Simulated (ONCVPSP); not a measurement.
# PBEsol ONCV dataset for Re, fully relativistic all-electron reference.

```
Element                 : rhenium (Re)
Generator               : ONCVPSP 4.0.1
Type                    : optimised norm-conserving Vanderbilt (ONCV)
Functional              : PBEsol
Relativity              : fully relativistic
Frozen core             : [Kr] 4d10 4f14
Valence charge          : 15
Reference configuration : 5s2 5p6 5d5 6s2
Partial waves           : 5s+6s: rc 1.75 bohr, ncon 3, nbas 6, qcut 8.8 1/bohr, 2 projectors; 5p: rc 1.35 bohr, ncon 4, nbas 8, qcut 7.2 1/bohr, 1 projector; 5d: rc 2.70 bohr, ncon 4, nbas 9, qcut 6.6 1/bohr, 2 projectors, debl 1.9 Ha
Local potential         : polynomial inside 0.90 bohr (lpopt 5, dvloc0 0 Ha)
Core correction         : none
```

Open shells are filled in proportion to 2j + 1.

All-electron outer shells of the reference configuration (PBEsol, scalar-relativistic, ld1.x):

| shell | level (eV) | outermost node (bohr) | outermost maximum (bohr) |
| --- | --- | --- | --- |
| 5s | -85.29 | 0.52 | 0.93 |
| 5p | -47.03 | 0.56 | 1.06 |
| 4f | -42.34 | – | 0.41 |
| 6s | -5.98 | 1.24 | 2.57 |
| 5d | -5.40 | 0.62 | 1.43 |

(1) Estimate the cutoffs (Ha) at which the residual kinetic energy of the hardest occupied pseudo-wave falls to 1 and 0.1 mHa per electron.

(2) Does the potential have ghost states?

(3) Which valence shell sets the plane-wave cutoff?

## Answers

(1) 27 Ha and 102 Ha.

(2) Ghosts flagged at negative energy: s at -117.6 eV; GHOST(+) flagged for p1/2 at 34.4 eV, d3/2 at 171.3 eV. A true bound ghost makes a file unfit for plane-wave use.

(3) 5p: 27 Ha for 1 mHa per electron, against 22 Ha for 5s.

Its largest configuration-test error is +3.7 meV (5s2 5p6 5d4 6s0). 1 of 4 tests not solved or not reliable.

The ONCVPSP run behind this took 6.3 s of wall time on one thread (processor not recorded).
